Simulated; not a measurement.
Reactions of CH₉BSSi₂ (`B[SiH](S)[SiH2]C`).

Computed with an electronic-structure code on PBE0-D4/def2-TZVP structures; ΔE is electronic, products minus reactants. CCSD(T)/CBS is the MP2 limit (def2-TZVPP, def2-QZVPP) plus CCSD(T) − MP2 in def2-TZVPP, frozen cores. This one scheme is used for every species. Functionals use def2-TZVPP. B3LYP here is the variant with VWN-RPA as its local correlation; programs differ in this. For Ge outer-core shells are correlated without core-valence functions, which leaves a few kJ/mol of doubt a bond. Scalar relativity is left out up to krypton. One conformer a species, not always the lowest. Close contacts that the SMILES don't draw, and that count in the energies: H···Al 2.02 Å in `B[NH][Al]([F])[SH]`.

```tsv
reaction	HF/CBS(def2) (kJ/mol)	PBE-D4 (kJ/mol)	B3LYP-D4 (kJ/mol)	MP2/CBS(def2) (kJ/mol)	CCSD(T)/CBS(def2) (kJ/mol)
`B[SiH](S)[SiH2]C` + `CC=N` → `B[SiH](C)S` + `C[SiH2]C=N`	-11	15	3	-7	-3
`B[SiH](S)[SiH2]C` + `N=CO` → `BN=CO` + `C[SiH2][SiH2]S`	-123	-127	-132	-126	-120
`B[SiH](S)[SiH2]C` + `FC1N[SiH2]1` → `BN1[SiH2]C1F` + `C[SiH2][SiH2]S`	-162	-140	-152	-154	-149
`B[SiH](S)[SiH2]C` + `C=C[SiH2]N` → `BN[SiH2]C=C` + `C[SiH2][SiH2]S`	-167	-150	-159	-163	-159
`B[SiH](S)[SiH2]C` + `CBNC` → `BN(C)BC` + `C[SiH2][SiH2]S`	-126	-104	-116	-126	-119
`B[SiH](S)[SiH2]C` + `C=C(N)O` → `C[SiH2][SiH2]S` + `BOC(=C)N`	-150	-133	-146	-144	-142
`B[SiH](S)[SiH2]C` + `CB(N)N` → `BNB(C)N` + `C[SiH2][SiH2]S`	-157	-141	-150	-153	-149
`B[SiH](S)[SiH2]C` + `B[CH2][GeH2][Cl]` → `B[SiH](B)[SiH2]C` + `S[CH2][GeH2][Cl]`	156	124	135	142	135
`B[SiH](S)[SiH2]C` + `[NH2][Al]([F])[SH]` → `B[NH][Al]([F])[SH]` + `C[SiH2][SiH2]S`	-132	-136	-135	-143	-140
```

Largest T1 diagnostic: 0.015, for `BN=CO`.

Wall times of runs on species here (6 to 15 atoms): PBE-D4/def2-TZVPP single point (22 runs), 0.9 to 7 s each on 2 to 4 threads; B3LYP-D4/def2-TZVPP single point (22 runs), 1.1 to 13 s each on 2 to 4 threads; CCSD(T)/def2-TZVPP single point (22 runs), 4 s to 20 min each on 2 to 4 threads, plus one NVIDIA H100 GPU for one of the runs; CCSD(T)/def2-QZVPP single point, 9.2 min on 2 threads. They ran on various AMD EPYC, Arm Neoverse and Intel Xeon processors (where recorded). Some hosts and some GPUs were shared, so the times are rough. The program was a development build.
